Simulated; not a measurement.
Sg+, configuration [Rn] 5f14 6d3 7s2. Calculated with a radial shooting solver on a logarithmic mesh with Libxc functionals: Dirac Kohn-Sham, revPBE, spin-unpolarised, spherical densities, finite nucleus; open shells fill j = l - 1/2 first; Fermi nuclear charge, rms radius 5.97 fm (estimated from 0.836 A^(1/3) + 0.57 fm).

Normalised radial functions P(r) = r R(r) (large component), r in bohr:

r            6s1/2    5f5/2    6d5/2
0.0006515   0.0922   0.0000   0.0000
0.0008972   0.1095   0.0000   0.0000
0.001236    0.1278   0.0000   0.0000
0.001701    0.1460   0.0000   0.0000
0.002343    0.1614   0.0000   0.0001
0.003227    0.1701   0.0000   0.0002
0.004444    0.1660   0.0000   0.0006
0.00612     0.1410   0.0001   0.0014
0.008427    0.0869   0.0003   0.0032
0.01161    -0.0004   0.0008   0.0072
0.01598    -0.1118   0.0023   0.0156
0.02201    -0.2134   0.0065   0.0320
0.03031    -0.2414   0.0178   0.0606
0.04174    -0.1275   0.0463   0.1023
0.05748     0.1216   0.1102   0.1457
0.07916     0.3309   0.2338   0.1558
0.109       0.2192   0.4230   0.0834
0.1501     -0.2287   0.6128  -0.0774
0.2067     -0.4608   0.6301  -0.2113
0.2847      0.0300   0.2833  -0.1346
0.3921      0.6403  -0.3925   0.1504
0.54        0.2813  -1.0172   0.3283
0.7436     -0.7437  -1.1828   0.1223
1.024      -1.1729  -0.9049  -0.3237
1.41       -0.7850  -0.4990  -0.6619
1.942      -0.2803  -0.2009  -0.7204
2.674      -0.0520  -0.0571  -0.5590
3.683      -0.0043  -0.0103  -0.3171
5.072      -0.0001  -0.0010  -0.1260
6.985      0.0000  0.0000  -0.0316
9.619      0.0000  0.0000  -0.0040

6s1/2: eigenvalue -98.165 eV, 5 radial nodes at r = 0.0116, 0.0498, 0.129, 0.281, 0.591 bohr, <r> = 1.08 bohr, 90 % of the charge inside 1.54 bohr. 5f5/2: eigenvalue -39.634 eV, 1 radial node at r = 0.329 bohr, <r> = 0.853 bohr, 90 % of the charge inside 1.32 bohr. 6d5/2 (empty): eigenvalue -10.769 eV, 3 radial nodes at r = 0.130, 0.336, 0.817 bohr, <r> = 2.25 bohr, 90 % of the charge inside 3.47 bohr.

The run behind this took 0.23 s of wall time on one thread (processor not recorded).
